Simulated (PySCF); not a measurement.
## 29Si chemical shifts

Rapidly exchanging positions averaged, gas phase, non-relativistic Hamiltonian, one computed conformer. Coordinates at the GFN2-xTB level; GIAO PBE0/pcSseg-1 shieldings; PySCF 2.14.0 with density-fitted response routines.

Shieldings were converted by a linear fit to measured shifts: 29Si: δ = 279.94 − 0.822σ (rms 8.9 ppm, 72 shifts, 25.8 ppm with the 6 outliers that the fit left out vs TMS, solution or neat liquid). Occasional misses reach two or three times the rms, and more in compound classes unlike the fitted ones.

(1) Give the 29Si shifts of `CC(=O)[C@@H]1C[C@@]1([SiH3])C1CC1`, `C#C[Si@]1(C)C[C@@H](COC)C1`, `C#C[C@@](C)(CCC)N[SiH3]`, `C=C[Si@H](N)C1C=C1`, `CO/C=C\[C@H](C)C1=C[SiH2]C1`.

(2) Order these by 29Si shift, lowest first.
A. CC(=O)/C=C/[Si@H]1OCCS1
B. C=C[SiH2]C[C@@](C)(N)C=C
C. O=COCC(=S)[C@H]1CC[SiH2]1
D. C=C(C)[C@@H]1C[C@@H](C=O)C[SiH2]1
E. CC[P@](=S)(C[SiH3])C(C)=O
F. CCC#C[Si@@H](O)SCC=O

Results:

(1) 
```tsv
compound	environment	δ (ppm)
CC(=O)[C@@H]1C[C@@]1([SiH3])C1CC1	silicon bonded to C, 3 H	-56.1
C#C[Si@]1(C)C[C@@H](COC)C1	silicon bonded to 4 C, in a 4-membered ring	-20.9
C#C[C@@](C)(CCC)N[SiH3]	silicon bonded to N, 3 H	-65.5
C=C[Si@H](N)C1C=C1	silicon bonded to 2 C, N, H	-28.4
CO/C=C\[C@H](C)C1=C[SiH2]C1	silicon bonded to 2 C, 2 H, in a 4-membered ring	-52.2
```

(2) E (-71.7 ppm, silicon bonded to C, 3 H), B (-52.9 ppm, silicon bonded to 2 C, 2 H), F (-36.0 ppm, silicon bonded to C, O, S, H), D (-25.6 ppm, silicon bonded to 2 C, 2 H, in a 5-membered ring), C (-11.6 ppm, silicon bonded to 2 C, 2 H, in a 4-membered ring), A (0.2 ppm, silicon bonded to C, O, S, H, in a 5-membered ring).

Cost: 11 timed runs behind this (PBE0/pcSseg-1 NMR shielding; inputs of 16 to 24 atoms) took 41 s to 3.8 min of wall time each (median 2 min), on one thread of various Arm Neoverse and Intel Xeon processors (where recorded). Some hosts were shared with other jobs.
